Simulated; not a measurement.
Problem. The francium ion Fr+, [Rn]. Calculated with a radial shooting solver on a logarithmic mesh with Libxc functionals: non-relativistic Kohn-Sham, PBE, spin-polarised, spherical densities, point nucleus. Every spin shell is full or empty, so the densities are truly spherical. Functionals are evaluated on that one density, not self-consistently. Rank these orbital-free kinetic functionals by their error against the exact value of the orbitals, and give that value: Thomas-Fermi, von Weizsacker, LC94, APBEK, revAPBEK, Thakkar, Pearson, DePristo-Kress.

Solution. Exact: 22474.7 hartree. From best to worst, with 100 (|E| - |E exact|)/|E exact| (equal figures are ties): LC94 +0.04, APBEK +0.06, DePristo-Kress -0.18, revAPBEK +0.19, Thakkar -0.79, Pearson -0.80, Thomas-Fermi -4.48, von Weizsacker -65.59.

Run time: the calculation behind this took 0.46 s (wall time) on one thread (processor not recorded).
